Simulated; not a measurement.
# Nudged elastic band run: BF₃H₂

Input:

```yaml
crystal:
  periodic: [false, false, false]
  atoms:
    - { symbol: B, position_ang: [-0.001066, 0.237843, 0.004375] }
    - { symbol: H, position_ang: [-0.003503, 0.613293, 1.161979] }
    - { symbol: F, position_ang: [1.137938, 0.180711, -0.678548] }
    - { symbol: F, position_ang: [-1.144134, 0.121264, -0.664032] }
    - { symbol: F, position_ang: [0.058904, -1.885228, 0.746854] }
    - { symbol: H, position_ang: [0.057761, -1.670483, 1.659773] }
basis:
  gaussian: { orbitals: def2-SVP }
hamiltonian:
  xc: pbe
  dispersion: d4
neb:
  order_check: false
  images: 7
  f_tol: 0.03
  max_iterations: 60
  final_atoms:
    - { symbol: B, position_ang: [0.01559808, -0.51451998, -0.52092857] }
    - { symbol: H, position_ang: [0.00960434, 0.21529054, 2.1855358] }
    - { symbol: F, position_ang: [1.14417426, 0.15472403, -0.69505063] }
    - { symbol: F, position_ang: [-1.14736946, 0.09738095, -0.67866282] }
    - { symbol: F, position_ang: [0.05011024, -1.80327669, -0.21556314] }
    - { symbol: H, position_ang: [0.03378254, -0.55219885, 2.15507037] }
  initial_path:
    images:
      - { positions_ang: [[-0.001066, 0.237843, 0.004375], [-0.003503, 0.613293, 1.161979], [1.137938, 0.180711, -0.678548], [-1.144134, 0.121264, -0.664032], [0.058904, -1.885228, 0.746854], [0.057761, -1.670483, 1.659773]] }
      - { positions_ang: [[-0.0012078, 0.17993108, 0.00499876], [-0.00239608, 0.45499436, 1.25814595], [1.13854483, 0.14061108, -0.67263187], [-1.14455654, 0.09456002, -0.66082027], [0.06188081, -1.79841137, 0.68300366], [0.05363477, -1.47428517, 1.61770477]] }
      - { positions_ang: [[-0.00134959, 0.12201916, 0.00562252], [-0.00128916, 0.29669571, 1.35431289], [1.13915167, 0.10051116, -0.66671574], [-1.14497908, 0.06785604, -0.65760853], [0.06485762, -1.71159474, 0.61915332], [0.04950854, -1.27808734, 1.57563655]] }
      - { positions_ang: [[-0.00149139, 0.06410724, 0.00624628], [-0.00018224, 0.13839707, 1.45047984], [1.1397585, 0.06041124, -0.66079962], [-1.14540162, 0.04115206, -0.6543968], [0.06783443, -1.62477812, 0.55530297], [0.04538231, -1.08188951, 1.53356832]] }
      - { positions_ang: [[-0.00163318, 0.00619532, 0.00687004], [0.00092468, -0.01990157, 1.54664678], [1.14036533, 0.02031133, -0.65488349], [-1.14582416, 0.01444809, -0.65118506], [0.07081125, -1.53796149, 0.49145263], [0.04125608, -0.88569168, 1.49150009]] }
      - { positions_ang: [[0.00267463, -0.1239835, -0.12507961], [0.0030946, 0.03889646, 1.70636904], [1.14131756, 0.0539145, -0.66492527], [-1.14621048, 0.0351813, -0.6580545], [0.065636, -1.60429029, 0.31469869], [0.03938769, -0.80231847, 1.65739266]] }
      - { positions_ang: [[0.00698245, -0.25416233, -0.25702927], [0.00526451, 0.09769448, 1.86609129], [1.1422698, 0.08751768, -0.67496706], [-1.14659681, 0.05591452, -0.66492394], [0.06046074, -1.67061909, 0.13794475], [0.03751931, -0.71894526, 1.82328523]] }
      - { positions_ang: [[0.01129026, -0.38434115, -0.38897892], [0.00743443, 0.15649251, 2.02581354], [1.14322203, 0.12112085, -0.68500885], [-1.14698314, 0.07664773, -0.67179338], [0.05528549, -1.73694789, -0.03880919], [0.03565092, -0.63557205, 1.9891778]] }
      - { positions_ang: [[0.01559808, -0.51451998, -0.52092857], [0.00960434, 0.21529054, 2.1855358], [1.14417426, 0.15472403, -0.69505063], [-1.14736946, 0.09738095, -0.67866282], [0.05011024, -1.80327669, -0.21556314], [0.03378254, -0.55219885, 2.15507037]] }
```

Run as:

```bash
$ dft run input.yaml --threads 1 --pin off --max-ram 2048MiB --backend cpu --events-out ev --progress --plain --runs-dir out
```

Output, in part (warnings, iteration lines, the closing report on the highest movable image, with atoms numbered from 0):

```
NEB end point (image 0): max|allowed force component| = 9.305e-3 eV/Å (the criterion of neb.relax_end_points is 1.000e-2)
NEB end point (image 8): max|allowed force component| = 1.025e-2 eV/Å (the criterion of neb.relax_end_points is 1.000e-2)
NEB iter   1: max|band force component| = 6.400e0 eV/Å  barrier→ = 1.7684 eV  barrier← = 3.0296 eV  Δτ_max = 0.2000 Å  (209 SCF iters)
NEB iter   2: max|band force component| = 3.472e0 eV/Å  barrier→ = 0.5100 eV  barrier← = 1.7712 eV  Δτ_max = 0.1873 Å  (220 SCF iters)
NEB iter   3: max|band force component| = 3.060e0 eV/Å  barrier→ = 0.5178 eV  barrier← = 1.7790 eV  Δτ_max = 0.1035 Å  (205 SCF iters)
NEB iter   4: max|band force component| = 1.315e0 eV/Å  barrier→ = 0.5033 eV  barrier← = 1.7645 eV  Δτ_max = 0.0576 Å  (197 SCF iters)
NEB iter   5: max|band force component| = 4.401e-1 eV/Å  barrier→ = 0.4707 eV  barrier← = 1.7320 eV  CI = image 3  Δτ_max = 0.0579 Å  (183 SCF iters)
NEB iter   6: max|band force component| = 7.469e-1 eV/Å  barrier→ = 0.4693 eV  barrier← = 1.7305 eV  CI = image 3  Δτ_max = 0.0282 Å  (185 SCF iters)
NEB iter   7: max|band force component| = 2.393e-1 eV/Å  barrier→ = 0.4691 eV  barrier← = 1.7304 eV  CI = image 3  Δτ_max = 0.0205 Å  (188 SCF iters)
NEB iter   8: max|band force component| = 5.301e-2 eV/Å  barrier→ = 0.4689 eV  barrier← = 1.7301 eV  CI = image 3  Δτ_max = 0.0564 Å  (182 SCF iters)
NEB iter   9: max|band force component| = 1.258e0 eV/Å  barrier→ = 0.4688 eV  barrier← = 1.7300 eV  CI = image 3  Δτ_max = 0.0281 Å  (151 SCF iters)
NEB iter  10: max|band force component| = 4.272e-1 eV/Å  barrier→ = 0.4688 eV  barrier← = 1.7300 eV  CI = image 3  Δτ_max = 0.0364 Å  (163 SCF iters)
NEB iter  11: max|band force component| = 1.272e-1 eV/Å  barrier→ = 0.4688 eV  barrier← = 1.7300 eV  CI = image 3  Δτ_max = 0.0550 Å  (145 SCF iters)
NEB iter  12: max|band force component| = 1.187e0 eV/Å  barrier→ = 0.4688 eV  barrier← = 1.7300 eV  CI = image 3  Δτ_max = 0.0259 Å  (135 SCF iters)
NEB iter  13: max|band force component| = 8.719e-1 eV/Å  barrier→ = 0.4688 eV  barrier← = 1.7300 eV  CI = image 3  Δτ_max = 0.0382 Å  (126 SCF iters)
NEB iter  14: max|band force component| = 2.456e-1 eV/Å  barrier→ = 0.4688 eV  barrier← = 1.7300 eV  CI = image 3  Δτ_max = 0.0543 Å  (134 SCF iters)
NEB iter  15: max|band force component| = 9.898e-1 eV/Å  barrier→ = 0.4688 eV  barrier← = 1.7300 eV  CI = image 3  Δτ_max = 0.0193 Å  (137 SCF iters)
NEB iter  16: max|band force component| = 8.111e-1 eV/Å  barrier→ = 0.4688 eV  barrier← = 1.7300 eV  CI = image 3  Δτ_max = 0.0552 Å  (131 SCF iters)
NEB iter  17: max|band force component| = 3.912e-1 eV/Å  barrier→ = 0.4688 eV  barrier← = 1.7300 eV  CI = image 3  Δτ_max = 0.1076 Å  (143 SCF iters)
NEB iter  18: max|band force component| = 2.491e0 eV/Å  barrier→ = 0.4688 eV  barrier← = 1.7300 eV  CI = image 3  Δτ_max = 0.0549 Å  (146 SCF iters)
NEB iter  19: max|band force component| = 2.597e-1 eV/Å  barrier→ = 0.4688 eV  barrier← = 1.7300 eV  CI = image 3  Δτ_max = 0.0423 Å  (149 SCF iters)
NEB iter  20: max|band force component| = 3.049e-1 eV/Å  barrier→ = 0.4688 eV  barrier← = 1.7300 eV  CI = image 3  Δτ_max = 0.0106 Å  (145 SCF iters)
NEB iter  21: max|band force component| = 1.529e-1 eV/Å  barrier→ = 0.4688 eV  barrier← = 1.7300 eV  CI = image 3  Δτ_max = 0.0061 Å  (127 SCF iters)
NEB iter  22: max|band force component| = 4.361e-2 eV/Å  barrier→ = 0.4688 eV  barrier← = 1.7300 eV  CI = image 3  Δτ_max = 0.0211 Å  (125 SCF iters)
NEB iter  23: max|band force component| = 7.394e-1 eV/Å  barrier→ = 0.4688 eV  barrier← = 1.7300 eV  CI = image 3  Δτ_max = 0.0097 Å  (125 SCF iters)
NEB iter  24: max|band force component| = 2.546e-1 eV/Å  barrier→ = 0.4688 eV  barrier← = 1.7300 eV  CI = image 3  Δτ_max = 0.0204 Å  (126 SCF iters)
NEB iter  25: max|band force component| = 3.091e-1 eV/Å  barrier→ = 0.4688 eV  barrier← = 1.7300 eV  CI = image 3  Δτ_max = 0.0102 Å  (121 SCF iters)
NEB iter  26: max|band force component| = 1.163e-1 eV/Å  barrier→ = 0.4688 eV  barrier← = 1.7300 eV  CI = image 3  Δτ_max = 0.0201 Å  (119 SCF iters)
NEB iter  27: max|band force component| = 2.285e-1 eV/Å  barrier→ = 0.4688 eV  barrier← = 1.7300 eV  CI = image 3  Δτ_max = 0.0096 Å  (109 SCF iters)
NEB iter  28: max|band force component| = 1.056e-1 eV/Å  barrier→ = 0.4688 eV  barrier← = 1.7300 eV  CI = image 3  Δτ_max = 0.0197 Å  (127 SCF iters)
NEB iter  29: max|band force component| = 4.458e-1 eV/Å  barrier→ = 0.4688 eV  barrier← = 1.7300 eV  CI = image 3  Δτ_max = 0.0089 Å  (127 SCF iters)
NEB iter  30: max|band force component| = 1.363e-1 eV/Å  barrier→ = 0.4688 eV  barrier← = 1.7300 eV  CI = image 3  Δτ_max = 0.0175 Å  (118 SCF iters)
NEB iter  31: max|band force component| = 2.125e-1 eV/Å  barrier→ = 0.4688 eV  barrier← = 1.7300 eV  CI = image 3  Δτ_max = 0.0060 Å  (119 SCF iters)
NEB iter  32: max|band force component| = 5.887e-2 eV/Å  barrier→ = 0.4688 eV  barrier← = 1.7300 eV  CI = image 3  Δτ_max = 0.0072 Å  (118 SCF iters)
NEB iter  33: max|band force component| = 2.139e-1 eV/Å  barrier→ = 0.4688 eV  barrier← = 1.7300 eV  CI = image 3  Δτ_max = 0.0036 Å  (112 SCF iters)
NEB iter  34: max|band force component| = 5.164e-2 eV/Å  barrier→ = 0.4688 eV  barrier← = 1.7300 eV  CI = image 3  Δτ_max = 0.0072 Å  (121 SCF iters)
NEB iter  35: max|band force component| = 9.431e-2 eV/Å  barrier→ = 0.4688 eV  barrier← = 1.7300 eV  CI = image 3  Δτ_max = 0.0036 Å  (117 SCF iters)
NEB iter  36: max|band force component| = 2.087e-2 eV/Å  barrier→ = 0.4688 eV  barrier← = 1.7300 eV  CI = image 3  Δτ_max = 0.0000 Å  (279 SCF iters)
Total energy: -8846.14422537 eV, -325.0898041503 hartree
Atom 0 at     0.010249    -0.168927     0.056504 Å, force    -0.000004     0.000002     0.000002 eV/Å
Atom 1 at     0.008408     0.196460     1.354830 Å, force    -0.000000    -0.000001    -0.000001 eV/Å
Atom 2 at     1.158711     0.130459    -0.553877 Å, force     0.000005     0.000000    -0.000002 eV/Å
Atom 3 at    -1.158115     0.073679    -0.541184 Å, force     0.000000    -0.000000     0.000000 eV/Å
Atom 4 at     0.051224    -1.728938     0.556944 Å, force    -0.000000     0.000000     0.000002 eV/Å
Atom 5 at     0.035424    -0.905334     1.357184 Å, force    -0.000000    -0.000001    -0.000001 eV/Å
Dipole moment:     0.002398    -0.007772     0.402988 e Å
```

The run converged. A vibrational analysis at the climbing image gives one clearly imaginary mode, 981i cm⁻¹: a first-order saddle point. The orbitals stay closed-shell, which can raise the energy where a bond breaks towards radicals; this wasn't checked here.

Final band (atoms are numbered from 1 in the order of the input):

```tsv
image	path coordinate (Å)	energy (kcal/mol)	B1–H2 (Å)	F5–H6 (Å)	B1–F5 (Å)
0	0.00	0.0	1.22	0.94	2.25
1	0.37	0.5	1.22	0.94	2.16
2	0.74	3.9	1.25	0.97	1.93
3	1.11	10.8	1.35	1.15	1.64
4	1.46	-3.5	1.54	1.48	1.45
5	1.82	-20.7	1.84	1.84	1.35
6	2.17	-27.0	2.15	2.19	1.33
7	2.52	-28.8	2.46	2.50	1.33
8	2.88	-29.1	2.80	2.68	1.32
```

Time of the run: 3.8 min on 1 thread of Arm Neoverse V2 (shared host), peak memory 0.11 GiB.
